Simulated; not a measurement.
At III, 83 electrons, occupied as [Xe] 4f14 5d8 6s2 6p3 6d2 (not the ground configuration). Method: Dirac Kohn-Sham, PBEsol, spin-unpolarised, spherical densities, point nucleus; open shells fill j = l - 1/2 first; computed with a radial shooting solver on a logarithmic mesh with Libxc functionals.

Unscreened Slater integrals over Kohn-Sham orbitals (cm^-1). Large and small components are both included. Empty in this configuration: 7s1/2.

\begin{tabular}{lr}
integral & value \\ \hline
F0(6d3/2,6d3/2) & 62973 \\
F2(6d3/2,6d3/2) & 34025 \\
F0(6d3/2,6p3/2) & 71926 \\
F2(6d3/2,6p3/2) & 35192 \\
G1(6d3/2,6p3/2) & 38991 \\
G3(6d3/2,6p3/2) & 24593 \\
F0(6d3/2,6p1/2) & 73729 \\
G1(6d3/2,6p1/2) & 32026 \\
F0(6d3/2,6s1/2) & 75546 \\
G2(6d3/2,6s1/2) & 18325 \\
F0(6d3/2,7s1/2) & 54349 \\
G2(6d3/2,7s1/2) & 20058 \\
F0(6p3/2,6p3/2) & 88715 \\
F2(6p3/2,6p3/2) & 48664 \\
F0(6p3/2,6p1/2) & 92924 \\
G2(6p3/2,6p1/2) & 49107 \\
F0(6p3/2,6s1/2) & 97389 \\
G1(6p3/2,6s1/2) & 58865 \\
F0(6p3/2,7s1/2) & 58978 \\
G1(6p3/2,7s1/2) & 7719.7 \\
F0(6p1/2,6p1/2) & 98106 \\
F0(6p1/2,6s1/2) & 103740 \\
G1(6p1/2,6s1/2) & 70613 \\
F0(6p1/2,7s1/2) & 59956 \\
G1(6p1/2,7s1/2) & 5440.2 \\
F0(6s1/2,6s1/2) & 110840 \\
F0(6s1/2,7s1/2) & 61017 \\
G0(6s1/2,7s1/2) & 3246.8 \\
F0(7s1/2,7s1/2) & 49505 \\
\end{tabular}

Timing: the calculation behind this took 0.29 s of wall time on one thread (processor not recorded).
